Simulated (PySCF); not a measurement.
C3H3BrClF, SMILES C/C(Br)=C(\F)Cl. Heavy atoms are numbered as in [CH3:1]/[C:2]([Br:3])=[C:4](\[F:5])[Cl:6]. Hydrogens are named by the atom that carries them.

Geometry: B3LYP-D3(BJ)/def2-SVP. The structure was generated by enumeration; whether it is a known compound was not checked.

Computed with PBE/def2-TZVP run with PySCF.

Atomic charges (e), one atom of each kind:

| atom | meta-Löwdin | IAO | Mulliken |
|---|---|---|---|
| C1 (CH3) | -0.35 | -0.43 | (withheld) |
| C2 | -0.07 | -0.12 | -0.04 |
| Br3 | -0.01 | 0.04 | -0.05 |
| C4 | 0.22 | 0.21 | (withheld) |
| F5 | -0.22 | -0.23 | -0.13 |
| Cl6 | 0.01 | 0.03 | (withheld) |
| H on C1 | 0.14 | 0.17 | 0.14 |

Fill in the missing entries. (An estimate is asked for; the answer gives what the named calculation found.)


- C1 (CH3), Mulliken: -0.34
- C4, Mulliken: 0.17
- Cl6, Mulliken: -0.03

Give the Mayer and Wiberg (Löwdin basis) orders of the bonds. (Estimate from the structure and the level; the computed values follow.)


| bond | Mayer | Wiberg |
|---|---|---|
| C1–C2 | 0.98 | 1.30 |
| C2–Br3 | 1.10 | 1.57 |
| C2–C4 | 1.72 | 1.91 |
| C4–F5 | 1.12 | 1.77 |
| C4–Cl6 | 1.25 | 1.78 |
